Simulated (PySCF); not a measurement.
# J couplings in Cu(NCMe)(NH2)

Geometry:
```
atom   x (Å)   y (Å)   z (Å)
 Cu1   0.014   0.129  -1.743
  N2  -0.002   0.083   0.100
  C3   0.001   0.031   1.255
  C4   0.004  -0.040   2.701
  H5  -0.017   0.971   3.132
  H6   0.909  -0.560   3.049
  H7  -0.880  -0.594   3.051
  N8   0.033   0.267  -3.557
  H9   0.840  -0.190  -3.987
 H10  -0.777  -0.174  -3.997
```

Couplings: PBE/pcJ-1 (pcSseg-1 on Cu) (spin–dipole term only in couplings to heteroatoms) in PySCF 2.14, geometry PBE0-D3(BJ)/def2-SVP; gas phase, one conformer, non-relativistic. Couplings are averaged over pairs made equivalent by symmetry, fast rotation or ring inversion, so a value needn't be that of the named pair in this geometry, while other rotamers aren't included; one pair stands for each set, and the list holds those of at least 0.8 Hz over up to four bonds.

Isotopes: $^{13}$C, $^{1}$H, $^{15}$N.

| pair | bonds | J (Hz) |
| --- | --- | --- |
| N2, C3 | 1 | -33.5 |
| C3, C4 | 1 | 65.7 |
| C4, H5 | 1 | 131.3 |
| N8, H9 | 1 | -52.8 |
| N2, C4 | 2 | 1.3 |
| N2, N8 | 2 | 1.8 |
| C3, H5 | 2 | ? |
| H5, H6 | 2 | ? |
| H9, H10 | 2 | ? |
| N2, H5 | 3 | -1.6 |
| C3, N8 | 3 | -2.0 |

Estimate the withheld couplings, with signs.

Results:


- $^{2}J$(C3,H5) = -9.0 Hz
- $^{2}J$(H5,H6) = -16.3 Hz
- $^{2}J$(H9,H10) = -7.7 Hz (angle at N8 105°)

Timing: the PBE/pcJ-1 Cu:pcSseg-1 indirect spin-spin coupling run behind this (10 atoms in its input) needed 48 s of wall time on one thread of Arm Neoverse N1, with a peak memory of 0.76 GiB. The host was shared with other jobs.
